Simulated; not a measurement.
HKO, triplet, at the geometry of the source list (a higher spin typed on purpose: for a closed-shell molecule this is an excited state). Base run: the program with B3LYP/STO-3G.

Input for the program:
Input:
```yaml
crystal:
  periodic: [false, false, false]
  atoms:
    - {symbol: K, position_ang: [-1.19540000, -0.72060000, -0.97020000]}
    - {symbol: O, position_ang: [0.41450000, -0.04720000, 0.31440000]}
    - {symbol: H, position_ang: [0.78090000, 0.76790000, 0.65580000]}
basis:
  gaussian:
    orbitals: STO-3G
hamiltonian:
  xc: b3lyp
magnetization: {spin_polarized: true, initial_magnetization: 2}
```

The base run was repeated with changes; each row names its change, and settings that it needs were set with it.

| change | ΔE vs base (kcal/mol) | <S^2> |
|---|---|---|
| base | 0.000 | 2.001 |
| charge = 0; multiplicity = 5 | 263.0 | 6.000 |
| charge = 0; multiplicity = 7; reference = restricted open-shell | 691.1 | 12.000 |
| charge = 0; multiplicity = 7 | 690.8 | 12.001 |
| charge = 0; multiplicity = 5; reference = restricted open-shell | 263.1 | 6.000 |
| reference = restricted open-shell | 0.327 | 2.000 |
| charge = 1; multiplicity = 4; reference = restricted open-shell | 252.9 | 3.750 |
| charge = 1; multiplicity = 4 | 252.6 | 3.751 |
| charge = 2; multiplicity = 3; reference = restricted open-shell | 440.2 | 2.000 |
| charge = 1; multiplicity = 2; reference = restricted open-shell | 39.16 | 0.750 |
| charge = -1; multiplicity = 2 | 58.40 | 0.755 |
| charge = 2; multiplicity = 3 | 439.3 | 2.003 |
| charge = 0; multiplicity = 1 | -37.88 | 0.000 |
| charge = 1; multiplicity = 2 | 38.82 | 0.752 |

All states are at the same geometry, so the differences are vertical. Another spin state of an ion may lie lower. Anions depend strongly on diffuse functions, and one that lies above the neutral species isn't bound at this level. A row whose <S^2> is well above S(S+1) is a mixture of spin states.
